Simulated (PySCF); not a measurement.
## Spinor energies of Ra⁷⁸⁺ (radium, charge +78)

Start: [Ne]. Calculated with PySCF 2.14 in an uncontracted even-tempered set (16 s from 71 bohr⁻², ratio 2.4; 13 p from 92 bohr⁻², ratio 2.4; 5 d from 320 bohr⁻², ratio 2.6; 4 f from 470 bohr⁻², ratio 2.6): generalised Hartree-Fock with the X2C-1e Hamiltonian and a Gaussian nucleus; one run each with spin-orbit coupling (SO) switched off, then screened by Boettger's factors.

```csv
spinor shell,electrons,"ε, spin-free (eV)","ε, screened SO (eV)",weight of nominal j (screened SO),"rms radius, screened SO (bohr)"
1s1/2,2,-112426.0,-112382.0,1.000,0.0163
2s1/2,2,-26754.5,-26743.5,1.000,0.0650
2p1/2,2,-23782.1,-26110.9,1.000,0.0546
```

Where does 2p3/2 lie, and what is the 2p spin-orbit splitting (screened SO)?

At -22933.8 eV, 3177.1 eV above 2p1/2.

| quantity | spin-free | screened SO |
| --- | --- | --- |
| E (hartree) | -16323.86591 | -16372.04376 |
| M_J | 0 | 0 |
| ⟨J²⟩ | 0.000 | 0.000 |
| ⟨L²⟩ | 0.000 | 0.077 |
| ⟨S²⟩ | 0.000 | 0.077 |

Breit and QED terms are absent; they matter most for the inner s and p1/2 levels.

Densities and radii are taken from the X2C orbitals without a picture-change correction, which distorts them close to the nucleus.

Without spin-orbit coupling the j labels of p, d and f shells carry no meaning; the spin-free column gives the mean over the occupied spinors of each nl shell.
